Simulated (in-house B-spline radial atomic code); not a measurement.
Radial electron density of Rf⁶⁺, [Rn] 5f12. Computed with an all-electron radial atomic-structure program (B-spline basis): scalar-relativistic (X2C) LDA VWN5, spin-polarised, spherical fractional occupations, Fermi nucleus of rms radius 5.95324 fm.

One-electron X2C: radii and densities carry no picture-change correction, so inner-shell <1/r> comes out high (for 1s by about 2 % at Z = 33, 5 % at 54, 10 % at 75, 30 % at 118) and <r> low.

Columns: r (bohr), 4πr²n(r) (electrons per bohr), bar.

```
0.000192    14.32 ###
0.000238    18.31 ####
0.000296    23.22 #####
0.000367    29.08 ######
0.000455    36.13 #######
0.000564    44.54 #########
0.000699    54.47 ###########
0.000866    66.04 ##############
 0.00107    79.12 ################
 0.00133     94.2 ###################
 0.00165    110.5 #######################
 0.00205    127.5 ##########################
 0.00254    143.9 ##############################
 0.00315    158.7 #################################
  0.0039    169.7 ###################################
 0.00484    175.3 ####################################
   0.006    173.9 ####################################
 0.00744    165.5 ##################################
 0.00923    152.3 ###############################
  0.0114    139.9 #############################
  0.0142      135 ############################
  0.0176    144.8 ##############################
  0.0218    169.1 ###################################
   0.027    197.7 #########################################
  0.0335    213.1 ############################################
  0.0416    202.5 ##########################################
  0.0515    176.9 #####################################
  0.0639    166.5 ##################################
  0.0792    187.2 #######################################
  0.0982    208.8 ###########################################
   0.122    188.7 #######################################
   0.151    146.6 ##############################
   0.187    139.3 #############################
   0.232    157.9 #################################
   0.288    138.3 #############################
   0.357    86.76 ##################
   0.443    60.19 ############
   0.549    59.29 ############
    0.68    51.61 ###########
   0.844    36.04 #######
    1.05    23.52 #####
     1.3     14.3 ###
    1.61    6.735 #
    1.99    2.145 
    2.47   0.3936 
    3.07  0.03669 
     3.8 0.001614 
    4.71 2.62e-05
```

On this grid the curve has 4 maxima, near 0.00484, 0.0335, 0.0982, 0.232 bohr.

The 6p down radial function P(r) = rR(r), positive near the nucleus:

| r (bohr) | P |
| --- | --- |
| 0.000238 | 0.001102 |
| 0.000367 | 0.001908 |
| 0.000564 | 0.003273 |
| 0.000866 | 0.005655 |
| 0.00133 | 0.009886 |
| 0.00205 | 0.01753 |
| 0.00315 | 0.03101 |
| 0.00484 | 0.05423 |
| 0.00744 | 0.09185 |
| 0.0114 | 0.1448 |
| 0.0176 | 0.2014 |
| 0.027 | 0.2128 |
| 0.0416 | 0.09761 |
| 0.0639 | -0.1545 |
| 0.0982 | -0.2786 |
| 0.151 | 0.07585 |
| 0.232 | 0.3871 |
| 0.357 | -0.2076 |
| 0.549 | -0.4973 |
| 0.844 | 0.5099 |
| 1.3 | 1.032 |
| 1.99 | 0.5077 |
| 3.07 | 0.07127 |
| 4.71 | 0.001922 |

Time and hardware: a run of the calculation behind this needed 0.38 s of wall time on one thread (processor not recorded).
